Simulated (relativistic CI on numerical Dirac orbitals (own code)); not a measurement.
Sensitivity of the levels of Fm54+ to α and to the nuclear radius

These numbers are calculated, not measured: Dirac-Coulomb-Breit CI, KLI orbitals optimised for each configuration, derivatives by finite differences, unscaled Slater integrals, QED left out (own radial code, finite nucleus).

Configuration list (outside the closed core [Ar] 3d10): 4s2 4p6 4d10, 4s2 4p6 4d9 4f, 4s2 4p5 4d10 4f, 4s 4p6 4d10 4f, 4s2 4p6 4d9 5s, 4s2 4p6 4d9 5p. Double excitations out of closed p, d and f shells are left out; levels of such configurations are missing from the list, as are those of other unlisted configurations, and high levels can miss mixing partners.

With x = (α/α₀)² − 1 an excitation energy changes as ω = ω₀ + qx; K = 2q/ω₀ is the relative enhancement. Terms are leading LS components, so labels can repeat. The field-shift factor is F = δν/δ⟨r²⟩ for the transition from the lowest level.

Lowest level 4s2 4p6 4d10 1S_0.

```
               Level  ω₀ (cm⁻¹)  q (cm⁻¹)       K  F (GHz/fm²)
4s2 4p6 4d9 4f 3P°_0    2561324     21180  0.0165          176
4s2 4p6 4d9 4f 3P°_1    2605663     30610  0.0235          179
4s2 4p6 4d9 4f 3H°_5    2648983     16130  0.0122          179
4s2 4p6 4d9 4f 3D°_2    2661018     23090  0.0174          179
4s2 4p6 4d9 4f 3F°_3    2695402     21130  0.0157          179
4s2 4p6 4d9 4f 3G°_4    2702683     18630  0.0138          180
4s2 4p6 4d9 4f 3H°_6    2826626    205700   0.146          209
4s2 4p6 4d9 4f 1D°_2    2840480    210000   0.148          209
4s2 4p6 4d9 4f 3F°_4    2891196    208900   0.144          209
4s2 4p6 4d9 4f 3G°_5    2913024    207800   0.143          212
4s2 4p6 4d9 4f 3D°_3    2921991    208500   0.143          212
4s2 4p6 4d9 4f 3D°_1    3022633    319300   0.211          224
4s2 4p6 4d9 4f 3H°_4    3309334    709900   0.429          267
```

At this charge energies of transitions that change n are usually good to better than 1 %, and those within a shell (Δn = 0) to a few per cent.
